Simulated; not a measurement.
Results of a calculation; reference values are marked as such.
Neutral francium, configuration [Hg] 6p5.5 7s1 7p0.5 (fractional occupations, a model configuration). Level of theory: Dirac Kohn-Sham, B86b exchange with PBE correlation, spin-unpolarised, spherical densities, finite nucleus; open shells fill j = l - 1/2 first; Fermi nuclear charge, rms radius 5.6951 fm (a radial shooting solver on a logarithmic mesh with Libxc functionals).

Normalised radial functions P(r) = r R(r) (large component), r in bohr:

```
   r/bohr * 6d3/2 (the largest magnitude, 0.446, reaches the edge; | marks zero)
0.0008086                             *
 0.001141                             *
 0.001596                             *
 0.002251                             *
  0.00315                             *
 0.004409                             *
 0.006219                             *
 0.008702                             *
  0.01218                             *
  0.01718                             *
  0.02404                             |*
   0.0339                             |*
  0.04744                             |  *
  0.06639                             |   *
  0.09365                             |    *
    0.131                             |  *
   0.1834                           * |
   0.2587                       *     |
    0.362                        *    |
   0.5106                             |  *
   0.7145                             |         *
   0.9998                             |       *
     1.41                        *    |
    1.973           *                 |
    2.784  *                          |
    3.895  *                          |
    5.451      *                      |
    7.689              *              |
    10.76                      *      |
    15.06                           * |
    21.24                             *
```

6d3/2 (empty): eigenvalue -1.130 eV, 3 radial nodes at r = 0.165, 0.452, 1.26 bohr, <r> = 4.93 bohr, 90 % of the charge inside 8.08 bohr.

Time and hardware: the run behind this took 0.21 s of wall time on one thread (processor not recorded).
